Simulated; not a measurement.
**Ligand exchange: SiH2(CH3)Br + C2H3F → SiH3(CH3) + C2H2BrF**

Species: SiH2(CH3)Br, singlet; C2H3F `C=CF`, singlet; SiH3(CH3) (methylsilane), singlet; C2H2BrF `C=C(F)Br`, singlet. The partners trade Br for H: Si–Br and C–H bonds give way to Si–H and C–Br.

Shapes, held fixed at every level: PBE0-D4/def2-TZVP. Programs: an electronic-structure code. Electronic energies: no zero-point or thermal term.

**Question.** Estimate ΔE of this reaction.

**Answer.** The highest level, CCSD(T)/def2-TZVPP, gives ΔE = +154.7 kJ/mol; the levels span +145.9 to +175.3. The column of differences is taken from that level and isn't an error. No measured value is set beside it here. Relativity is left out for Br. Outer-core shells of Br are correlated, in sets that cover them unevenly. Core time is wall time times threads, on shared x86 and Arm servers, and rough.

```csv
level,kind,ΔE (kJ/mol),less CCSD(T)/def2-TZVPP,core time (sum over the molecules)
HF/def2-SVP,Hartree–Fock,+175.3,+20.6,–
PBE-D4/def2-TZVPP,GGA,+145.9,-8.8,14 s
B3LYP-D4/def2-TZVPP,global hybrid,+154.2,-0.5,22 s
BHLYP-D4/def2-TZVPP,global hybrid,+166.0,+11.3,17 s
r2SCAN0-D4/def2-TZVPP,global hybrid,+161.4,+6.7,27 s
wB97M-V/def2-TZVPP,range-separated hybrid,+158.9,+4.2,59 s
B2PLYP/def2-TZVPP,double hybrid,+156.5,+1.8,36 s
CCSD(T)/def2-TZVPP,coupled cluster or CI,+154.7,0.0,96 s
```

Run times: 35 timed runs behind this (inputs of 6 to 8 atoms) needed 0.35 to 42 s of wall time each (median 2 s), on 2 to 4 threads of Arm Neoverse V2 (where recorded), plus one NVIDIA H100 GPU for one of the runs. Some hosts and some GPUs were shared, so the times are rough. The program was a development build.
